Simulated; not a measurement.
Someone meant to run HF/STO-3G on H12MnO6, charge +2, sextet, at a GFN2-xTB geometry (such geometries of metal compounds can be far from the true shape).

Input for the program:
Input:
```yaml
crystal:
  atoms:
    - {symbol: Mn, position_ang: [-0.00063942, 0.00020933, 0.00001784]}
    - {symbol: O, position_ang: [-0.82550013, 1.89228342, -1.07802357]}
    - {symbol: H, position_ang: [-1.63758451, 1.95817530, -1.59398725]}
    - {symbol: H, position_ang: [-0.43216225, 2.77281080, -1.08098040]}
    - {symbol: O, position_ang: [1.82393510, 1.16911336, 0.84561490]}
    - {symbol: H, position_ang: [1.87320341, 1.64034769, 1.68558344]}
    - {symbol: H, position_ang: [2.67593419, 1.29945647, 0.41299253]}
    - {symbol: O, position_ang: [1.20817102, -0.47524321, -1.92953272]}
    - {symbol: H, position_ang: [1.77470768, -1.24085005, -2.08097995]}
    - {symbol: H, position_ang: [1.22506864, 0.03828599, -2.74564457]}
    - {symbol: O, position_ang: [-1.16899651, 0.58686199, 1.92700856]}
    - {symbol: H, position_ang: [-1.73161816, 1.36017882, 2.05142413]}
    - {symbol: H, position_ang: [-1.20228042, 0.09339134, 2.75491605]}
    - {symbol: O, position_ang: [-1.83661873, -1.22494394, -0.74206859]}
    - {symbol: H, position_ang: [-1.91193093, -1.70521728, -1.57496564]}
    - {symbol: H, position_ang: [-2.68021292, -1.33794237, -0.28861353]}
    - {symbol: O, position_ang: [0.80633101, -1.95046856, 0.97679709]}
    - {symbol: H, position_ang: [0.39238237, -2.82137762, 0.96264610]}
    - {symbol: H, position_ang: [1.61190443, -2.04331680, 1.49879762]}
basis:
  gaussian:
    orbitals: STO-3G
hamiltonian:
  xc: hf
total_charge: 2
magnetization: {spin_polarized: true, initial_magnetization: 5}
```

The log (banner, timings and long lists left out):

```
Error: YAML parse error: error: line 2 column 3: crystal: missing field `lattice` (a structure is typed as `lattice` and `atoms`, a molecule's as `atoms` in Å alone, or read from a run's directory, `checkpoint`)
 --> <input>:2:3
  |
1 | crystal:
2 |   atoms:
  |   ^ crystal: missing field `lattice` (a structure is typed as `lattice` and `atoms`, a molecule's as `atoms` in Å alone, or read from a run's directory, `checkpoint`)
3 |     - {symbol: Mn, position_ang: [-0.00063942, 0.00020933, 0.000017…
4 |     - {symbol: O, position_ang: [-0.82550013, 1.89228342, -1.078023…
  |
```

Problem. What went wrong, and how is it mended?

Solution. periodic was left out. The program stops before any SCF cycle: `Error: YAML parse error: error: line 2 column 3: crystal: missing field 'lattice' (a structure is typed as 'lattice' and 'atoms', a molecule's as 'atoms' in Å alone, or read from a run's directory, 'checkpoint')`. Mend: periodic: [false, false, false].
```diff
 crystal:
+  periodic: [false, false, false]
   atoms:
```
The mended run converges to -1587.47683 Eh.
